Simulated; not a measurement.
W(C6H5OMe)2 (C₁₄H₁₆O₂W). Total charge 0; triplet. Geometry PBE-D4/def2-SVP; atoms count from 1.

Cartesian coordinates in Å:
```
W -0.053 0.405 0.250
C -0.177 -1.621 1.466
O -0.878 -2.761 1.206
C -2.255 -2.784 1.528
C 1.102 -1.524 0.830
C 1.946 -0.357 1.067
C 1.484 0.697 1.915
C 0.171 0.637 2.485
C -0.675 -0.538 2.259
H -2.640 -3.763 1.188
H -2.808 -1.971 1.003
H -2.433 -2.692 2.623
H 1.416 -2.327 0.153
H 2.928 -0.290 0.581
H 2.105 1.591 2.068
H -0.213 1.468 3.092
H -1.683 -0.561 2.689
C 0.307 0.633 -2.077
O 1.234 0.046 -2.885
C 2.545 0.579 -2.891
C -0.885 -0.127 -1.851
C -1.955 0.425 -1.025
C -1.800 1.713 -0.425
C -0.575 2.437 -0.584
C 0.497 1.892 -1.422
H 3.144 -0.069 -3.558
H 2.992 0.568 -1.871
H 2.574 1.619 -3.286
H -0.962 -1.129 -2.290
H -2.869 -0.161 -0.860
H -2.592 2.115 0.223
H -0.427 3.402 -0.082
H 1.434 2.451 -1.521
```

In the def2 sets W takes a core potential; there is no spin–orbit coupling. Single mean-field runs in def2-TZVP are fitted with def2-universal-jkfit. At PBE0-D4/def2-TZVP a singlet of charge 0 lies 1.45 eV below the triplet, each at its own geometry.

Question: Estimate the Mulliken populations of the heavy atoms from the PBE0/def2-TZVP orbitals of the program.

Answer: 
```csv
atom,charge (e),spin (α − β),d electrons
W1,0.62,1.03,4.11
C2,0.24,-0.03,–
O3,-0.24,0.00,–
C4,-0.25,0.00,–
C5,-0.19,0.16,–
C6,-0.25,0.14,–
C7,-0.12,-0.06,–
C8,-0.19,0.14,–
C9,-0.27,0.14,–
C18,0.24,-0.03,–
O19,-0.24,0.00,–
C20,-0.25,0.00,–
C21,-0.19,0.16,–
C22,-0.25,0.14,–
C23,-0.12,-0.06,–
C24,-0.19,0.14,–
C25,-0.27,0.14,–
```
Mulliken values depend strongly on the basis.

Question: Where does the spin sit?

Answer: Summed by element: W 1.03, C 0.97, O 0.00, H 0.00, of 2 unpaired in all. Largest on single atoms: W1 1.03, C21 0.16, C5 0.16.

Question: And the Mayer bond orders between heavy atoms (over 0.3)?

Answer: W1–C2 0.37 (2.37 Å); W1–C5 0.45 (2.32 Å); W1–C6 0.53 (2.29 Å); W1–C7 0.48 (2.28 Å); W1–C8 0.53 (2.26 Å); W1–C9 0.46 (2.30 Å); W1–C18 0.37 (2.37 Å); W1–C21 0.45 (2.32 Å); W1–C22 0.53 (2.29 Å); W1–C23 0.48 (2.28 Å); W1–C24 0.53 (2.26 Å); W1–C25 0.46 (2.30 Å); C2–O3 1.11 (1.36 Å); C2–C5 1.21 (1.43 Å); C2–C9 1.15 (1.43 Å); O3–C4 0.96 (1.41 Å); C5–C6 1.05 (1.46 Å); C6–C7 1.22 (1.43 Å); C7–C8 1.21 (1.43 Å); C8–C9 1.04 (1.47 Å); C18–O19 1.11 (1.36 Å); C18–C21 1.21 (1.43 Å); C18–C25 1.15 (1.43 Å); O19–C20 0.96 (1.41 Å); C21–C22 1.05 (1.46 Å); C22–C23 1.22 (1.43 Å); C23–C24 1.21 (1.43 Å); C24–C25 1.04 (1.47 Å).
